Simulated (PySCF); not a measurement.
Compound: C₇H₁₂O₂.
Numbering: `[CH3:1][CH2:2]/[C:3]([CH3:4])=[C:5](\[CH3:6])[O:7][CH:8]=[O:9]` (hydrogens: H10, H11, H12 on C1; H13, H14 on C2; H15, H16, H17 on C4; H18, H19, H20 on C6; H21 on C8)

Computed by this run: PBE0-D3(BJ)/def2-SVP geometry optimisation, gas phase in PySCF 2.14.0; density fitting, grid level 1; the optimiser is geomeTRIC in internal coordinates, started from a GFN2-xTB structure with every atom displaced at random (about 0.01 Å).

Step 0: E = -11527.2340 eV
```
atom  x, y, z in Å  |  force x, y, z in eV/Å
C1     -2.4037   -0.7836   -0.4092   -1.358   1.568   0.747
C2     -1.5260   -0.2306    0.6980   -0.141   0.288  -0.331
C3     -0.3374    0.4799    0.1286    1.229   0.283  -0.040
C4     -0.4626    1.9523   -0.1162   -2.168  -0.636   0.824
C5      0.8184   -0.1582   -0.1472    0.113   0.374   0.230
C6      1.1199   -1.5992    0.0592   -0.586   0.106   0.409
O7      1.8907    0.5921   -0.7064   -1.181  -0.359  -0.045
C8      3.0737    0.6120   -0.1169    0.013  -0.803   1.678
O9      3.3715    0.0864    0.9333   -0.264   0.547  -1.144
H10    -3.2966   -1.2570    0.0193   -0.097  -0.166  -0.064
H11    -1.8952   -1.4718   -1.0271    0.827  -1.122  -0.938
H12    -2.7626    0.0551   -1.0424    0.085  -0.316   0.020
H13    -2.1149    0.4919    1.2983    0.167  -0.209  -0.019
H14    -1.2312   -1.0458    1.3530    0.192  -0.238   0.419
H15     0.3015    2.3374   -0.7272    1.314   0.652  -0.915
H16    -0.5097    2.5036    0.8423    0.119  -0.031  -0.106
H17    -1.4450    2.1400   -0.6135    0.397   0.062   0.135
H18     1.7535   -1.9467   -0.7430    0.363  -0.382  -0.544
H19     1.6592   -1.7628    1.0005    0.092   0.004   0.087
H20     0.1907   -2.1894    0.0752    0.165  -0.004  -0.062
H21     3.7287    1.2132   -0.7408    0.717   0.383  -0.341
```

Step 1: E = -11527.3962 eV
```
atom  x, y, z in Å  |  force x, y, z in eV/Å
C1     -2.4403   -0.7516   -0.4025    0.003  -0.011  -0.107
C2     -1.5066   -0.2358    0.6878    0.059  -0.061  -0.122
C3     -0.3007    0.4683    0.1178    0.040  -0.026   0.148
C4     -0.4431    1.9410   -0.1026    0.044   0.069  -0.278
C5      0.8266   -0.1980   -0.1666    0.055   0.115   0.054
C6      1.1225   -1.6457    0.0452   -0.036   0.022  -0.138
O7      1.8756    0.5096   -0.7727    0.107  -0.222  -0.065
C8      3.0168    0.6652   -0.0939   -0.144   0.432   0.443
O9      3.1912    0.3954    1.0615    0.065  -0.116  -0.454
H10    -3.3284   -1.2364    0.0272   -0.025  -0.075   0.013
H11    -1.9264   -1.4739   -1.0633   -0.098   0.085   0.119
H12    -2.7975    0.0759   -1.0338    0.013   0.004  -0.067
H13    -2.0582    0.4777    1.3207    0.023  -0.024   0.081
H14    -1.2022   -1.0676    1.3411   -0.011   0.036   0.035
H15     0.3620    2.3548   -0.7327   -0.124  -0.065   0.165
H16    -0.4540    2.4743    0.8624    0.053   0.018   0.021
H17    -1.4070    2.1642   -0.5889   -0.002   0.011  -0.022
H18     1.7314   -2.0232   -0.7923   -0.064  -0.013   0.023
H19     1.7021   -1.7976    0.9676    0.029   0.003   0.053
H20     0.2028   -2.2405    0.0969    0.013  -0.028   0.026
H21     3.7569    1.1625   -0.7608    0.003  -0.155   0.069
```

Step 2: E = -11527.3865 eV
```
atom  x, y, z in Å  |  force x, y, z in eV/Å
C1     -2.4418   -0.7633   -0.3992   -0.013   0.045   0.011
C2     -1.5050   -0.2373    0.6880   -0.006   0.031  -0.089
C3     -0.3055    0.4847    0.1241   -0.002   0.027  -0.017
C4     -0.4632    1.9535   -0.1217   -0.047   0.006  -0.046
C5      0.8306   -0.1687   -0.1559    0.020  -0.059   0.046
C6      1.1173   -1.6196    0.0463    0.017  -0.021  -0.004
O7      1.8821    0.5472   -0.7472   -0.168   0.189   0.198
C8      3.0228    0.6829   -0.0639    0.409  -0.820  -0.467
O9      3.2699    0.2201    1.0098   -0.167   0.308   0.185
H10    -3.3222   -1.2617    0.0352    0.013  -0.008   0.005
H11    -1.9256   -1.4836   -1.0529   -0.012  -0.006   0.019
H12    -2.8087    0.0544   -1.0396    0.021  -0.008  -0.004
H13    -2.0595    0.4671    1.3296    0.004  -0.010   0.041
H14    -1.1904   -1.0624    1.3445   -0.007   0.004  -0.002
H15     0.3447    2.3639   -0.7408   -0.003  -0.013   0.032
H16    -0.4819    2.5003    0.8364    0.001   0.022   0.000
H17    -1.4231    2.1644   -0.6223    0.011  -0.012   0.006
H18     1.7171   -2.0006   -0.7943   -0.011  -0.011  -0.001
H19     1.6997   -1.7773    0.9680    0.015  -0.007  -0.033
H20     0.1962   -2.2122    0.1020   -0.001   0.010   0.002
H21     3.7695    1.1668   -0.7280   -0.077   0.331   0.119
```

Step 3: E = -11527.4173 eV
```
atom  x, y, z in Å  |  force x, y, z in eV/Å
C1     -2.4513   -0.7521   -0.3958   -0.016   0.046   0.030
C2     -1.5059   -0.2353    0.6883   -0.001   0.011  -0.058
C3     -0.2992    0.4738    0.1240   -0.034   0.004  -0.020
C4     -0.4535    1.9425   -0.1271   -0.023  -0.003  -0.011
C5      0.8337   -0.1863   -0.1553    0.017  -0.025   0.027
C6      1.1214   -1.6383    0.0400   -0.013   0.007   0.016
O7      1.8836    0.5301   -0.7487   -0.015  -0.016   0.111
C8      3.0260    0.6746   -0.0697    0.147   0.011  -0.138
O9      3.2656    0.2698    1.0282   -0.111  -0.023   0.059
H10    -3.3358   -1.2407    0.0421    0.014   0.007   0.001
H11    -1.9455   -1.4804   -1.0471    0.006  -0.025  -0.004
H12    -2.8094    0.0673   -1.0391    0.017  -0.008   0.005
H13    -2.0506    0.4748    1.3323    0.005  -0.011   0.028
H14    -1.1996   -1.0624    1.3460   -0.003  -0.016  -0.008
H15     0.3570    2.3478   -0.7439    0.021   0.009  -0.002
H16    -0.4713    2.4938    0.8289   -0.006   0.008  -0.006
H17    -1.4115    2.1542   -0.6305    0.010  -0.015   0.005
H18     1.7137   -2.0177   -0.8063   -0.008  -0.001  -0.013
H19     1.7114   -1.8001    0.9562    0.015  -0.002  -0.022
H20     0.2005   -2.2307    0.1006   -0.007   0.007   0.018
H21     3.7440    1.2340   -0.7052   -0.016   0.036  -0.018
```

Question: Estimate the geometry and energy of step 4. (The exact step hangs on the optimiser's Hessian estimate; all steps are aligned on step 3, rigid shifts and turns removed.)

Answer: E = -11527.4044 eV, largest force 0.693 eV/Å
```
atom  x, y, z in Å  |  force x, y, z in eV/Å
C1     -2.4526   -0.7427   -0.3961   -0.008   0.018   0.008
C2     -1.5002   -0.2411    0.6870    0.001   0.022   0.002
C3     -0.2940    0.4690    0.1250   -0.003   0.003  -0.028
C4     -0.4485    1.9372   -0.1289   -0.017  -0.009  -0.006
C5      0.8389   -0.1917   -0.1537    0.076   0.018   0.022
C6      1.1249   -1.6430    0.0452   -0.003  -0.006  -0.014
O7      1.8848    0.5229   -0.7562    0.045   0.150  -0.410
C8      3.0274    0.6843   -0.0823   -0.585  -0.209   0.309
O9      3.1960    0.2847    1.0308    0.518   0.099   0.145
H10    -3.3373   -1.2290    0.0428   -0.003   0.007   0.000
H11    -1.9544   -1.4708   -1.0541    0.003  -0.012   0.000
H12    -2.8068    0.0837   -1.0318    0.004  -0.002  -0.006
H13    -2.0383    0.4636    1.3430    0.003  -0.009   0.019
H14    -1.1952   -1.0769    1.3346    0.001  -0.003  -0.012
H15     0.3655    2.3432   -0.7410    0.009  -0.001  -0.004
H16    -0.4737    2.4916    0.8252   -0.006  -0.003  -0.003
H17    -1.4039    2.1442   -0.6383    0.000   0.004  -0.008
H18     1.6985   -2.0289   -0.8112   -0.010  -0.007  -0.015
H19     1.7333   -1.8027    0.9493    0.006   0.006  -0.015
H20     0.2025   -2.2306    0.1276    0.004   0.007   0.012
H21     3.7564    1.2514   -0.6990   -0.033  -0.074   0.003
```

The energy changes by +0.0129 eV. The first-order estimate −F·Δx gives -0.0116 eV and the mean of the old and new forces, exact on a quadratic surface, +0.0136 eV. The step makes an angle of 67° with the force vector and moves no atom by more than 0.071 Å. The energy falls at the start of this step and ends higher, so the step passed the lowest point of its straight line.

The cost below is that of the whole optimisation. On one thread of an INTEL XEON PLATINUM 8581C at 2.30 GHz, no GPU, on a shared host, this took 2.7 min and 0.85 GiB of memory at its peak.

Hardware used: one thread of Intel Xeon Platinum 8581C. The machine was shared with other jobs.
